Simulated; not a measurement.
Species: Lr IV. Configuration: [Rn] 5f14 (the NIST ground configuration).

All-electron calculation, non-relativistic Kohn-Sham, TPSS, spin-unpolarised, spherical densities, point nucleus; meta-GGA in the generalised Kohn-Sham scheme; relativity is left out, which matters for an element this heavy. Program: a radial shooting solver on a logarithmic mesh with Libxc functionals.

Energy parts (Ry):
part                        energy
total                  -67121.6495
kinetic                 67109.6864
electron-nucleus      -159133.3710
Hartree                 25949.1211
exchange-correlation    -1047.0860

Orbitals (lengths in bohr, moments of r in powers of bohr; <r^-3> diverges for s and p1/2; r(max) is where P^2 peaks):
orbital  occ.  eigenvalue (Ry)  <r^-3>    r(max)   <1/r>       <r^4>
1s          2        -9341.090       -  0.009744   102.5   2.076e-07
2s          2        -1658.373       -   0.05254   24.41  0.00003190
2p          6        -1610.322   40030   0.04062   24.46  0.00001965
3s          2        -434.4867       -    0.1410   9.713   0.0009900
3p          6        -410.4420    9284    0.1318   9.682   0.0008493
3d         10        -365.6670    1711    0.1023   9.647   0.0005291
4s          2        -117.1303       -    0.3029   4.503     0.01756
4p          6        -105.5671    2536    0.2987   4.432     0.01764
4d         10        -83.94373   435.9    0.2849   4.297     0.01727
4f         14        -53.66978   119.4    0.2366   4.099     0.01509
5s          2        -27.11701       -    0.6054   2.156      0.2785
5p          6        -22.32093   656.2    0.6184   2.068      0.3249
5d         10        -13.76186   97.36    0.6485   1.874      0.4801
6s          2         -5.08292       -     1.299  0.8964       7.497
6p          6         -3.74324   96.15     1.414  0.7987       11.95
5f         14         -3.45972   16.34    0.7336   1.429       1.937

The highest occupied level is 5f at -47.072 eV. Summed over all electrons, <r^2> = 48.87 bohr^2, which gives a Langevin (diamagnetic) susceptibility term of -38.7 x 10^-6 cm^3/mol. Virial ratio -V/T = 2.00018. The density falls to 0.001 e/bohr^3 at r = 3.29 bohr. For comparison, the ionisation energy in NIST's Atomic Spectra Database is 43.6 eV (semi-empirical). In exact Kohn-Sham theory the highest level is minus the ionisation energy, but local and semilocal functionals leave it too shallow, through self-interaction and a potential that decays too fast; potentials with the right tail come closer.

Run time: the run behind this needed 0.15 s of wall time on one thread (processor not recorded).
